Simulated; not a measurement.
# Molecular dynamics of C2H8AlF

input.yaml

```yaml
crystal:
  periodic: [false, false, false]
  atoms:
    - { symbol: Al, position_ang: [-0.023149, -0.317884, 0.064065] }
    - { symbol: C, position_ang: [-0.124909, -0.117664, 2.135409] }
    - { symbol: H, position_ang: [-1.182572, -0.067522, 2.448952] }
    - { symbol: H, position_ang: [0.457422, -0.608039, 2.938446] }
    - { symbol: H, position_ang: [0.285329, 0.915191, 2.096909] }
    - { symbol: F, position_ang: [1.436485, 0.248659, -0.487537] }
    - { symbol: C, position_ang: [-1.705931, 0.004468, -0.82038] }
    - { symbol: H, position_ang: [-2.514906, -0.589751, -0.358144] }
    - { symbol: H, position_ang: [-1.989723, 1.070852, -0.754247] }
    - { symbol: H, position_ang: [-1.659122, -0.261498, -1.891102] }
    - { symbol: H, position_ang: [0.171904, -2.031696, 0.486111] }
    - { symbol: H, position_ang: [0.097774, -1.388817, 1.346518] }
basis:
  gaussian: { orbitals: "6-31G*" }
hamiltonian:
  xc: lda
md:
  timestep: 0.5
  n_steps: 200
  ensemble: nve
  temperature: 300.0
  initial_velocities: maxwell_boltzmann
  seed: 8156
```

Run as:

```bash
$ dft run input.yaml --threads 1 --pin off --max-ram 2048MiB --backend cpu --events-out ev --progress --plain --runs-dir out
```

It starts at the highest image of a converged band, a first-order saddle point between two minima.

Output, in part (one step line in 4, the closing report, with atoms numbered from 0):

```
md step     0: t =     0.00 fs  T =   300.0 K  F+E_penalty+E_count = -11450.49856966 eV  E_kin = 0.387780 eV  conserved = -11450.11078966 eV  (27 SCF iters)
md step     4: t =     2.00 fs  T =   242.1 K  F+E_penalty+E_count = -11450.42296280 eV  E_kin = 0.312944 eV  conserved = -11450.11001911 eV  (29 SCF iters)
md step     8: t =     4.00 fs  T =   170.8 K  F+E_penalty+E_count = -11450.33058346 eV  E_kin = 0.220813 eV  conserved = -11450.10977064 eV  (29 SCF iters)
md step    12: t =     6.00 fs  T =   134.8 K  F+E_penalty+E_count = -11450.28435619 eV  E_kin = 0.174250 eV  conserved = -11450.11010624 eV  (28 SCF iters)
md step    16: t =     8.00 fs  T =   105.2 K  F+E_penalty+E_count = -11450.24546287 eV  E_kin = 0.135952 eV  conserved = -11450.10951120 eV  (28 SCF iters)
md step    20: t =    10.00 fs  T =   148.2 K  F+E_penalty+E_count = -11450.30182492 eV  E_kin = 0.191612 eV  conserved = -11450.11021294 eV  (27 SCF iters)
md step    24: t =    12.00 fs  T =   173.5 K  F+E_penalty+E_count = -11450.33447941 eV  E_kin = 0.224239 eV  conserved = -11450.11024062 eV  (27 SCF iters)
md step    28: t =    14.00 fs  T =   167.8 K  F+E_penalty+E_count = -11450.32655884 eV  E_kin = 0.216934 eV  conserved = -11450.10962524 eV  (28 SCF iters)
md step    32: t =    16.00 fs  T =   220.8 K  F+E_penalty+E_count = -11450.39532265 eV  E_kin = 0.285341 eV  conserved = -11450.10998116 eV  (28 SCF iters)
md step    36: t =    18.00 fs  T =   292.4 K  F+E_penalty+E_count = -11450.48783763 eV  E_kin = 0.377976 eV  conserved = -11450.10986121 eV  (28 SCF iters)
md step    40: t =    20.00 fs  T =   406.9 K  F+E_penalty+E_count = -11450.63563158 eV  E_kin = 0.525978 eV  conserved = -11450.10965308 eV  (27 SCF iters)
md step    44: t =    22.00 fs  T =   571.3 K  F+E_penalty+E_count = -11450.84925906 eV  E_kin = 0.738500 eV  conserved = -11450.11075937 eV  (28 SCF iters)
md step    48: t =    24.00 fs  T =   652.7 K  F+E_penalty+E_count = -11450.95383349 eV  E_kin = 0.843694 eV  conserved = -11450.11013939 eV  (27 SCF iters)
md step    52: t =    26.00 fs  T =   706.1 K  F+E_penalty+E_count = -11451.02313125 eV  E_kin = 0.912768 eV  conserved = -11450.11036341 eV  (27 SCF iters)
md step    56: t =    28.00 fs  T =   723.7 K  F+E_penalty+E_count = -11451.04570063 eV  E_kin = 0.935466 eV  conserved = -11450.11023484 eV  (27 SCF iters)
md step    60: t =    30.00 fs  T =   712.2 K  F+E_penalty+E_count = -11451.03077325 eV  E_kin = 0.920592 eV  conserved = -11450.11018131 eV  (28 SCF iters)
md step    64: t =    32.00 fs  T =   693.4 K  F+E_penalty+E_count = -11451.00617985 eV  E_kin = 0.896297 eV  conserved = -11450.10988315 eV  (28 SCF iters)
md step    68: t =    34.00 fs  T =   682.7 K  F+E_penalty+E_count = -11450.99300142 eV  E_kin = 0.882502 eV  conserved = -11450.11049914 eV  (29 SCF iters)
md step    72: t =    36.00 fs  T =   626.1 K  F+E_penalty+E_count = -11450.91895572 eV  E_kin = 0.809314 eV  conserved = -11450.10964190 eV  (28 SCF iters)
md step    76: t =    38.00 fs  T =   618.5 K  F+E_penalty+E_count = -11450.90980579 eV  E_kin = 0.799480 eV  conserved = -11450.11032622 eV  (28 SCF iters)
md step    80: t =    40.00 fs  T =   592.2 K  F+E_penalty+E_count = -11450.87522379 eV  E_kin = 0.765431 eV  conserved = -11450.10979292 eV  (28 SCF iters)
md step    84: t =    42.00 fs  T =   599.6 K  F+E_penalty+E_count = -11450.88489152 eV  E_kin = 0.774991 eV  conserved = -11450.10990076 eV  (29 SCF iters)
md step    88: t =    44.00 fs  T =   648.3 K  F+E_penalty+E_count = -11450.94810713 eV  E_kin = 0.837995 eV  conserved = -11450.11011252 eV  (28 SCF iters)
md step    92: t =    46.00 fs  T =   691.2 K  F+E_penalty+E_count = -11451.00369562 eV  E_kin = 0.893409 eV  conserved = -11450.11028690 eV  (28 SCF iters)
md step    96: t =    48.00 fs  T =   713.3 K  F+E_penalty+E_count = -11451.03179865 eV  E_kin = 0.922032 eV  conserved = -11450.10976707 eV  (27 SCF iters)
md step   100: t =    50.00 fs  T =   753.6 K  F+E_penalty+E_count = -11451.08479404 eV  E_kin = 0.974159 eV  conserved = -11450.11063503 eV  (27 SCF iters)
md step   104: t =    52.00 fs  T =   735.2 K  F+E_penalty+E_count = -11451.06000868 eV  E_kin = 0.950366 eV  conserved = -11450.10964305 eV  (27 SCF iters)
md step   108: t =    54.00 fs  T =   761.6 K  F+E_penalty+E_count = -11451.09489553 eV  E_kin = 0.984475 eV  conserved = -11450.11042034 eV  (27 SCF iters)
md step   112: t =    56.00 fs  T =   759.2 K  F+E_penalty+E_count = -11451.09130446 eV  E_kin = 0.981358 eV  conserved = -11450.10994668 eV  (27 SCF iters)
md step   116: t =    58.00 fs  T =   746.7 K  F+E_penalty+E_count = -11451.07543545 eV  E_kin = 0.965122 eV  conserved = -11450.11031306 eV  (27 SCF iters)
md step   120: t =    60.00 fs  T =   710.6 K  F+E_penalty+E_count = -11451.02853065 eV  E_kin = 0.918553 eV  conserved = -11450.10997727 eV  (27 SCF iters)
md step   124: t =    62.00 fs  T =   674.3 K  F+E_penalty+E_count = -11450.98196939 eV  E_kin = 0.871646 eV  conserved = -11450.11032290 eV  (29 SCF iters)
md step   128: t =    64.00 fs  T =   622.0 K  F+E_penalty+E_count = -11450.91373337 eV  E_kin = 0.804059 eV  conserved = -11450.10967463 eV  (29 SCF iters)
md step   132: t =    66.00 fs  T =   607.4 K  F+E_penalty+E_count = -11450.89543393 eV  E_kin = 0.785067 eV  conserved = -11450.11036645 eV  (28 SCF iters)
md step   136: t =    68.00 fs  T =   575.9 K  F+E_penalty+E_count = -11450.85422013 eV  E_kin = 0.744439 eV  conserved = -11450.10978153 eV  (28 SCF iters)
md step   140: t =    70.00 fs  T =   576.1 K  F+E_penalty+E_count = -11450.85504406 eV  E_kin = 0.744633 eV  conserved = -11450.11041062 eV  (26 SCF iters)
md step   144: t =    72.00 fs  T =   550.7 K  F+E_penalty+E_count = -11450.82161839 eV  E_kin = 0.711829 eV  conserved = -11450.10978967 eV  (27 SCF iters)
md step   148: t =    74.00 fs  T =   549.2 K  F+E_penalty+E_count = -11450.82004856 eV  E_kin = 0.709838 eV  conserved = -11450.11021091 eV  (28 SCF iters)
md step   152: t =    76.00 fs  T =   543.3 K  F+E_penalty+E_count = -11450.81218626 eV  E_kin = 0.702273 eV  conserved = -11450.10991278 eV  (27 SCF iters)
md step   156: t =    78.00 fs  T =   554.4 K  F+E_penalty+E_count = -11450.82689612 eV  E_kin = 0.716654 eV  conserved = -11450.11024173 eV  (27 SCF iters)
md step   160: t =    80.00 fs  T =   555.5 K  F+E_penalty+E_count = -11450.82804768 eV  E_kin = 0.718099 eV  conserved = -11450.10994829 eV  (28 SCF iters)
md step   164: t =    82.00 fs  T =   559.6 K  F+E_penalty+E_count = -11450.83357578 eV  E_kin = 0.723304 eV  conserved = -11450.11027220 eV  (27 SCF iters)
md step   168: t =    84.00 fs  T =   548.2 K  F+E_penalty+E_count = -11450.81841676 eV  E_kin = 0.708620 eV  conserved = -11450.10979664 eV  (28 SCF iters)
md step   172: t =    86.00 fs  T =   564.8 K  F+E_penalty+E_count = -11450.84049376 eV  E_kin = 0.730079 eV  conserved = -11450.11041489 eV  (28 SCF iters)
md step   176: t =    88.00 fs  T =   553.0 K  F+E_penalty+E_count = -11450.82461784 eV  E_kin = 0.714842 eV  conserved = -11450.10977590 eV  (27 SCF iters)
md step   180: t =    90.00 fs  T =   565.0 K  F+E_penalty+E_count = -11450.84059434 eV  E_kin = 0.730266 eV  conserved = -11450.11032825 eV  (27 SCF iters)
md step   184: t =    92.00 fs  T =   549.7 K  F+E_penalty+E_count = -11450.82062021 eV  E_kin = 0.710546 eV  conserved = -11450.11007403 eV  (27 SCF iters)
md step   188: t =    94.00 fs  T =   521.1 K  F+E_penalty+E_count = -11450.78379327 eV  E_kin = 0.673535 eV  conserved = -11450.11025789 eV  (28 SCF iters)
md step   192: t =    96.00 fs  T =   482.7 K  F+E_penalty+E_count = -11450.73379462 eV  E_kin = 0.623968 eV  conserved = -11450.10982676 eV  (28 SCF iters)
md step   196: t =    98.00 fs  T =   465.4 K  F+E_penalty+E_count = -11450.71194122 eV  E_kin = 0.601607 eV  conserved = -11450.11033374 eV  (28 SCF iters)
md step   200: t =   100.00 fs  T =   430.5 K  F+E_penalty+E_count = -11450.66609966 eV  E_kin = 0.556410 eV  conserved = -11450.10968997 eV  (27 SCF iters)
Total energy: -11450.66614871 eV, -420.8042194248 hartree
Atom 0 at    -0.141159     0.243662     0.327261 Å, force     0.095981    -0.912919    -0.925733 eV/Å
Atom 1 at    -0.091026     0.151943     2.194204 Å, force    -1.421855     0.565812     0.583168 eV/Å
Atom 2 at    -0.959152    -0.514388     2.414124 Å, force     0.408760    -0.083844     0.096831 eV/Å
Atom 3 at     0.844845    -0.343953     2.336442 Å, force     1.028960    -0.838006     0.501066 eV/Å
Atom 4 at    -0.156933     0.974153     2.910207 Å, force     0.043985     0.391444     0.007797 eV/Å
Atom 5 at     1.253293    -0.027827    -0.507829 Å, force     0.916189     0.366128     0.008587 eV/Å
Atom 6 at    -1.452322    -0.280852    -0.947538 Å, force    -0.907679     0.724774     0.071457 eV/Å
Atom 7 at    -2.470641    -0.408659    -0.552838 Å, force    -0.158730    -0.389766     0.014406 eV/Å
Atom 8 at    -1.543494     0.669752    -1.504232 Å, force    -0.026824     0.033942    -0.589130 eV/Å
Atom 9 at    -1.164632    -1.078676    -1.657456 Å, force     0.021189     0.142106     0.231431 eV/Å
Atom 10 at     0.843635    -5.698370    -1.698392 Å, force     0.667340    -0.536595    -0.091320 eV/Å
Atom 11 at     1.458388    -6.193945    -1.782450 Å, force    -0.667316     0.536924     0.091441 eV/Å
Dipole moment:    -0.314702     0.199037     0.276158 e Å
```

The run went to its last step. The conserved energy stayed within 0.11 meV per atom of its start (net change 0.092 meV per atom), so the integration is sound. The kinetic energy rose, since the run started high on the potential surface and went downhill. It ends in pieces (C2H6AlF + H2), so much of that is their flight and rotation, not heat. A run of 0.1 ps of so small a system gives no equilibrium averages. The orbitals stay closed-shell, which can raise the energy where a bond breaks towards radicals; this wasn't checked here.

Between its relaxed ends the band would form Al1–H11, C2–H12 and break Al1–C2, H11–H12. These pairs go: Al1–H11 1.78 → 6.35 Å, C2–H12 1.51 → 7.65 Å, Al1–C2 2.08 → 1.87 Å, H11–H12 1.08 → 0.79 Å. In the last frame they stand as before the step (other bonds may differ from the relaxed reactants and products). Also parted: Al1–H12 1.68 → 6.96 Å. It ends as C2H6AlF + H2. Pairs count as bonded within 1.25 times the sum of covalent radii (0.12 Å more for H–H).

Last frame:

```xyz
12
Properties=species:S:1:pos:R:3
Al -0.141 0.244 0.327
C -0.091 0.152 2.194
H -0.959 -0.514 2.414
H 0.845 -0.344 2.336
H -0.157 0.974 2.910
F 1.253 -0.028 -0.508
C -1.452 -0.281 -0.948
H -2.471 -0.409 -0.553
H -1.544 0.670 -1.504
H -1.165 -1.079 -1.657
H 0.844 -5.698 -1.698
H 1.458 -6.194 -1.782
```

Time of the run: 5.6 min on 1 thread of Arm Neoverse V2, on a shared host, peak memory 0.11 GiB.
